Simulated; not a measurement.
Species: H2AlS, SMILES `[AlH-][SH]` (charge -1, multiplicity 3).

Problem. Give a relaxed geometry from B3LYP-D3(BJ)/def2-TZVPD.

Solution. This is not unique; one that fits is the end point of this relaxation (other conformers can exist; outside a Z-matrix the atoms follow the SMILES, hydrogens last).
Z-matrix (Å, degrees):
```
Al
H 1 1.6232
S 1 2.3165 2 116.96
H 3 1.3473 1 100.88 2 -90.16
```
